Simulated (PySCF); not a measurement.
C5H7F, SMILES F/C=C\C1CC1. Atoms are numbered in the order given.

```xyz
13

F      0.7241     2.2497     0.0000
C     -0.5185     1.7350     0.0000
C     -0.7441     0.4211     0.0000
C      0.3021    -0.6211     0.0000
C      0.0757    -1.9194     0.7501
C      0.0757    -1.9194    -0.7501
H     -1.2924     2.5069     0.0000
H     -1.7910     0.1018     0.0000
H      1.3236    -0.2327     0.0000
H      0.9292    -2.3567     1.2752
H     -0.8800    -2.0435     1.2678
H     -0.8800    -2.0435    -1.2678
H      0.9292    -2.3567    -1.2752
```

The structure is a stationary point at B3LYP-D3(BJ)/def2-SVP. The structure was generated by enumeration; whether it is a known compound was not checked. Other conformers were not sampled.

Two levels are set side by side: PBE/pcSseg-1 (PySCF) and KT2/pcSseg-1 (PySCF). GIAO shifts against CFCl3 (¹⁹F), TMS (¹H), TMS (¹³C) at the same level; non-relativistic, no solvent, atoms listed together averaged. Differences are taken from unrounded values.

```csv
quantity,KT2,PBE,PBE minus KT2
δ(¹⁹F) of F1 (ppm),-158.1,-144.5,13.6
δ(¹³C) of C2 (ppm),151.5,158.6,7.1
δ(¹³C) of C3 (ppm),116.3,123.3,7.0
δ(¹³C) of C4 (ppm),11.8,13.3,1.4
"δ(¹³C) of C5, C6 (ppm)",11.8,13.0,1.2
δ(¹H) of H7 (ppm),7.13,7.15,0.02
δ(¹H) of H8 (ppm),4.08,4.25,0.16
δ(¹H) of H9 (ppm),2.06,2.11,0.05
```

Rough cost on one machine, each run with all the roots and properties that it gave: KT2 against PBE within a factor of 2.
